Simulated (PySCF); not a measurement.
Species: C5H6O2S.
SMILES with atom numbers: `[CH2:1]=[C:2]([C:3](=[O:4])[OH:5])[C:6]([CH3:7])=[S:8]` (hydrogens: H9, H10 on C1; H11 on O5; H12, H13, H14 on C7)

Structure optimised with GFN2-xTB, isolated species.

Q: List the bond lengths, angles and torsions at this level.

A: 
| bond | length (Å) |
| --- | --- |
| C1=C2 | 1.339 |
| C2–C3 | 1.494 |
| C3=O4 | 1.204 |
| C3–O5 | 1.338 |
| C2–C6 | 1.465 |
| C6–C7 | 1.484 |
| C6=S8 | 1.633 |
| C1–H9 | 1.075 |
| C1–H10 | 1.078 |
| O5–H11 | 0.971 |
| C7–H12, C7–H13, C7–H14 | 1.090 |

Bonds in one row agree within 0.01 Å and their mean is given. A selection of angles:
| angle | degrees |
| --- | --- |
| C2–C1–H9 | 121.7 |
| C2–C1–H10 | 120.4 |
| H9–C1–H10 | 117.8 |
| C1–C2–C3 | 119.3 |
| C1–C2–C6 | 121.7 |
| C3–C2–C6 | 118.9 |
| C2–C3–O4 | 125.7 |
| C2–C3–O5 | 112.3 |
| O4–C3–O5 | 121.9 |
| C3–O5–H11 | 109.9 |
| C2–C6–C7 | 119.0 |
| C2–C6–S8 | 120.1 |
| C7–C6–S8 | 121.0 |
| C6–C7–H12 | 110.5 |
| C6–C7–H13 | 109.4 |
| H12–C7–H13 | 107.0 |
| H12–C7–H14 | 109.8 |

Dihedral angles: C1–C2–C3–O4 -159° (antiperiplanar); C1–C2–C6–C7 -154° (antiperiplanar); H11–O5–C3–C2 -178° (antiperiplanar). The mirror-image conformer, all signs reversed, is as good.

The C–O distances run from 1.204 Å (C3=O4, drawn double) to 1.338 Å (C3–O5, drawn single), a spread of 0.134 Å. The 4 C–C bonds span 1.339 Å (C1=C2, drawn double) to 1.494 Å (C2–C3, drawn single), a spread of 0.155 Å. Of the pairs four or more bonds apart, O4···H13 is among the closest relative to their van der Waals radii: 2.27 Å, 83 % of the sum of Bondi's values.

Point group: C1 (no symmetry element, even within 0.4 Å). Whether it is a minimum is left open (no frequencies). One conformer, not necessarily the lowest (C1–C2–C3–O4 -159°, C2–C3–O5–H -178°, C1–C2–C6–C7 -154°).

All values are computed, not measured.

Run time: the TDDFT wB97X-D/def2-SVPD run behind this (14 atoms in its input) took 54 s (wall time) on one thread (processor not recorded).
